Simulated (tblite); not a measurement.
Species: C₃H₄ClN₂P.
SMILES with atom numbers: `[CH3:1][n:2]1[cH:3][p:4][c:5]([Cl:6])[n:7]1` (hydrogens: H8, H9, H10 on C1; H11 on C3)

Computed geometry: GFN2-xTB, gas phase.

(1) List the bond lengths and angles at this level.

## Answers

(1) 
```
                bond  length (Å)
               C1–N2       1.438
               N2–C3       1.342
               C3–P4       1.725
               P4–C5       1.770
              C5–Cl6       1.703
               C5–N7       1.310
               N2–N7       1.319
C1–H8, C1–H9, C1–H10       1.090
              C3–H11       1.075
```

Bonds in one row agree within 0.01 Å and their mean is given. A selection of angles:
```
    angle  degrees
 N2–C1–H8    110.4
 H8–C1–H9    108.7
 C1–N2–C3    125.5
 C1–N2–N7    118.4
 C3–N2–N7    116.1
 N2–C3–P4    113.0
N2–C3–H11    119.2
P4–C3–H11    127.8
 C3–P4–C5     84.8
P4–C5–Cl6    124.6
 P4–C5–N7    116.2
Cl6–C5–N7    119.2
 N2–N7–C5    109.9
```

The C–P distances run from 1.725 Å (C3–P4, aromatic) to 1.770 Å (P4–C5, aromatic), a spread of 0.045 Å. The 5-membered ring N2–C3–P4–C5–N7 has internal angles of 84.8° to 116.2° (sum 540°, against 540° for a flat polygon); it is planar, 0.00 Å rms from its mean plane, widest ring torsion 0°. N7 (pyridine-type nitrogen) is bent (angle 109.9°). P4 (phosphorus bonded to 2 C) is bent (angle 84.8°). The 7 heavy atoms lie in one plane (0.007 Å rms). N2 (pyrrole-type nitrogen) is planar (angles 125.5°, 118.4° and 116.1°, sum 360.0°, 0.01 Å off the plane of its three neighbours). The 3 C–N bonds span 1.310 Å (C5–N7, aromatic) to 1.438 Å (C1–N2, drawn single), a spread of 0.128 Å.

GFN2-xTB frequencies show an imaginary mode (27i cm⁻¹), so the point is no minimum at that level. 2 starts were optimised and ended at 0.00 and 0.09 kcal/mol (GFN2-xTB); the lowest of these is shown.

Wall-clock times with 11 atoms in the input: GFN2-xTB geometry optimisation, 0.11 s; GFN2-xTB harmonic vibrations run, 0.32 s. They ran on one thread of Arm Neoverse V1. The times give a sense of scale, and aren't a controlled comparison. The hosts were shared with other jobs.
